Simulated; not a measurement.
Ru(C5H4COMe)2 (C₁₄H₁₄O₂Ru). The state is a singlet with charge 0. Geometry PBE-D4/def2-SVP.

```csv
atom,x (Å),y (Å),z (Å)
Ru1,0.008,0.013,0.012
C2,0.807,-1.775,0.934
C3,1.907,-2.530,0.269
C4,3.328,-2.100,0.591
O5,1.662,-3.452,-0.501
C6,-0.598,-1.980,0.648
C7,-1.347,-1.012,1.395
C8,-0.421,-0.200,2.146
C9,0.911,-0.663,1.864
H10,4.036,-2.687,-0.021
H11,3.465,-1.017,0.395
H12,3.547,-2.267,1.667
H13,-0.988,-2.753,-0.025
H14,-2.439,-0.900,1.385
H15,-0.687,0.618,2.827
H16,1.836,-0.266,2.299
C17,-1.081,1.332,-1.315
C18,-2.557,1.476,-1.178
C19,-3.058,2.539,-0.215
O20,-3.323,0.763,-1.818
C21,-0.443,0.295,-2.101
C22,0.975,0.408,-1.914
C23,1.230,1.509,-1.015
C24,-0.035,2.081,-0.639
H25,-4.159,2.489,-0.154
H26,-2.616,2.396,0.792
H27,-2.754,3.549,-0.563
H28,-0.978,-0.432,-2.722
H29,1.735,-0.240,-2.367
H30,2.217,1.858,-0.689
H31,-0.180,2.948,0.016
```

In the def2 sets Ru takes a core potential; there is no spin–orbit coupling. Single mean-field runs in def2-TZVP are fitted with def2-universal-jkfit.

Problem. Estimate the orbital energies around the gap (eV) with HF/def2-TZVP, PBE-D4/def2-SVP, PBE-D4/def2-TZVP, BLYP-D4/def2-TZVP, PBE0-D4/def2-TZVP.

Solution. 
```
orbital  HF/def2-TZVP  PBE-D4/def2-SVP  PBE-D4/def2-TZVP  BLYP-D4/def2-TZVP  PBE0-D4/def2-TZVP
 HOMO−9        -13.24            -8.57             -8.68              -8.51             -10.07
 HOMO−8        -11.66            -7.77             -7.83              -7.63              -8.95
 HOMO−7        -11.50            -7.77             -7.81              -7.61              -8.92
 HOMO−6        -11.00            -6.43             -6.49              -6.28              -7.46
 HOMO−5        -10.95            -6.42             -6.48              -6.26              -7.42
 HOMO−4        -10.54            -5.68             -5.84              -5.72              -7.41
 HOMO−3         -9.86            -5.57             -5.74              -5.64              -7.37
 HOMO−2         -9.84            -5.42             -5.54              -5.37              -6.70
 HOMO−1         -9.33            -5.35             -5.47              -5.31              -6.67
   HOMO         -9.30            -5.13             -5.22              -5.11              -6.64
   LUMO          2.45            -2.21             -2.35              -2.20              -1.33
 LUMO+1          2.65            -1.93             -2.08              -1.93              -1.08
 LUMO+2          2.84            -1.17             -1.28              -1.14              -0.14
 LUMO+3          2.93            -0.88             -1.01              -0.87               0.10
 LUMO+4          3.13            -0.02             -0.29              -0.25               0.41
 LUMO+5          3.33             0.22             -0.15              -0.01               0.78
```

Cost: 5 timed runs behind this (inputs of 31 atoms) took 2.6 to 4.7 s of wall time each (median 3.9 s), on one NVIDIA H100 GPU, with 2 threads of AMD EPYC 7R13. For example: PBE-D4/def2-SVP single point, 2.6 s; PBE0-D4/def2-TZVP single point, 3.9 s; BLYP-D4/def2-TZVP single point, 4.4 s; PBE-D4/def2-TZVP single point, 4.7 s. Launch command: `dft run in.yaml --threads 2 --pin off --events-out ev --progress --plain --max-ram 22528MiB --backend cuda --devices 0, --max-vram 18GiB`. This isn't a like-for-like benchmark. The hosts and some GPUs were shared, and the program was a development build.
